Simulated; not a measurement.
Values are calculated unless marked as measured or tabulated.
Correlation energies from several functionals, in hartree. Species: Zn+ [Ar] 3d10 4s1; Bh [Rn] 5f14 6d5 7s2; Zn+ [Ar] 3d10 4s1; Be+ [He] 2s1. Level of theory: non-relativistic Kohn-Sham, r2SCAN, spin-polarised, spherical densities, point nucleus; meta-GGA in the generalised Kohn-Sham scheme (a radial shooting solver on a logarithmic mesh with Libxc functionals). Every spin shell is full or empty, so the densities are truly spherical. Functionals are evaluated on that one density, not self-consistently.

| functional | Zn+ | Bh | Zn+ | Be+ |
|---|---|---|---|---|
| PW92 | -2.6082 | -11.541 | -2.6082 | -0.17278 |
| VWN5 | -2.6208 | -11.586 | -2.6208 | -0.17362 |
| PZ | -2.6032 | -11.552 | -2.6032 | -0.17200 |
| Wigner | -1.5235 | -5.7074 | -1.5235 | -0.10842 |
| Chachiyo | -2.5682 | -11.422 | -2.5682 | -0.16938 |
| PBEsol | -1.5777 | -7.7621 | -1.5777 | -0.068882 |
| LYP | -1.3972 | -5.9048 | -1.3972 | -0.061422 |
| OP (B88) | -1.3493 | -5.8161 | -1.3493 | -0.068532 |
| TPSS | -1.3797 | -6.9725 | -1.3797 | -0.052196 |
| r2SCAN | -1.3988 | -7.0476 | -1.3988 | -0.050192 |
| Tao-Mo | -1.3138 | -6.8546 | -1.3138 | -0.037161 |

Cost: 4 timed runs behind this took 0.1 to 0.34 s of wall time each, on one thread (processor not recorded).
